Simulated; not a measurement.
Reaction (substitution at a C–C bond): `CC[Si]CC` + `O[SiH2]N[SiH3]` → `CN([SiH3])[SiH2]O` + `CC[Si]C`

Isolated molecules relaxed with PBE0-D4/def2-TZVP; ΔE leaves out vibrations. CBS: MP2 limit from def2 TZ/QZ plus the TZ coupled-cluster correction, frozen cores. DFT in def2-TZVPP. B3LYP here is the variant with VWN-RPA as its local correlation; programs differ in this. Each species was taken in one conformer, which may not be the lowest.

`CC[Si]CC`:

Z-matrix (Å, degrees):
```
C
C 1 1.537
H 1 1.093 2 111.7
H 1 1.096 2 112.0 3 120.3
H 1 1.093 2 111.4 3 -120.2
Si 2 1.904 1 105.9 3 -68.8
H 2 1.093 1 109.5 3 172.7
H 2 1.094 1 110.1 3 54.6
C 6 1.906 2 101.1 1 76.3
C 9 1.522 6 122.1 2 27.5
H 9 1.106 6 101.1 2 -95.2
H 9 1.096 6 107.2 2 157.1
H 10 1.093 9 111.4 6 61.5
H 10 1.094 9 111.8 6 -178.6
H 10 1.092 9 111.8 6 -58.3
```

`O[SiH2]N[SiH3]`:

Cartesian coordinates in Å:
```
O -1.708 -0.534 1.399
Si -0.081 -0.681 1.199
N 0.600 0.432 0.079
Si 0.391 0.461 -1.636
H -2.045 0.306 1.713
H 0.074 -2.069 0.713
H 0.637 -0.448 2.481
H 1.158 1.171 0.483
H -0.422 1.621 -2.093
H -0.307 -0.796 -2.005
H 1.703 0.536 -2.334
```

`CN([SiH3])[SiH2]O`:

```xyz
14

C     1.447    0.107    0.592
N     0.102    0.266    0.045
Si   -1.014    1.158    1.020
Si   -0.333   -0.584   -1.385
O    -0.852   -2.133   -1.174
H     2.136   -0.253   -0.178
H     1.477   -0.600    1.429
H     1.839    1.065    0.952
H    -0.482    2.527    1.270
H    -2.311    1.229    0.305
H    -1.213    0.517    2.351
H    -1.483    0.106   -2.004
H     0.885   -0.598   -2.241
H    -0.200   -2.807   -0.981
```

`CC[Si]C`:

Cartesian coordinates in Å:
```
C -1.395 -0.240 0.019
C -0.592 0.952 0.522
Si 1.205 1.270 -0.015
C 1.737 -0.492 -0.472
H -0.890 -1.185 0.227
H -2.385 -0.289 0.482
H -1.548 -0.187 -1.062
H -0.450 0.881 1.618
H -1.153 1.886 0.400
H 1.530 -1.195 0.344
H 1.148 -0.841 -1.331
H 2.794 -0.559 -0.732
```

Problem. Is it downhill or uphill in electronic energy at CCSD(T)/CBS, and by how much? (Estimate.)

Solution. The calculation gave: Uphill: ΔE = +29.8 kJ/mol.

Problem. What do these levels give: PBE-D4, r2SCAN-D4, PBE0-D4, B3LYP-D4, ωB97X-V, B3LYP, HF/def2-TZVPP, SCS-MP2/def2-TZVPP, CCSD/def2-TZVPP, HF/def2-QZVPP, MP2/def2-QZVPP, MP2/CBS(def2)? (An estimate is asked.)

Solution. The calculation gave: PBE-D4 25.5, r2SCAN-D4 27.9, PBE0-D4 27.4, B3LYP-D4 25.4, ωB97X-V 26.6, B3LYP 26.5, HF/def2-TZVPP 29.1, SCS-MP2/def2-TZVPP 29.0, CCSD/def2-TZVPP 28.7, HF/def2-QZVPP 28.9, MP2/def2-QZVPP 31.1, MP2/CBS(def2) 31.9 kJ/mol.

Largest T1 diagnostic among the species: 0.011.

Wall times of runs on species here (11 to 15 atoms): PBE-D4/def2-TZVPP single point (4 runs), 1.9 to 7 s each on 2 to 4 threads, plus one NVIDIA H100 GPU for one of the runs; B3LYP-D4/def2-TZVPP single point (4 runs), 3.5 to 10 s each on 2 to 4 threads, plus one NVIDIA H100 GPU for one of the runs; MP2/def2-QZVPP single point (4 runs), 13 to 46 s each on 2 to 4 threads, plus one NVIDIA H100 GPU for one of the runs; PBE0-D4/def2-TZVP vibrational analysis (2 runs), 2.3 to 4.3 min each on 2 to 4 threads. They ran on AMD EPYC 7R13 or Arm Neoverse V2 (where recorded). Some hosts and some GPUs were shared, and the program was a development build.
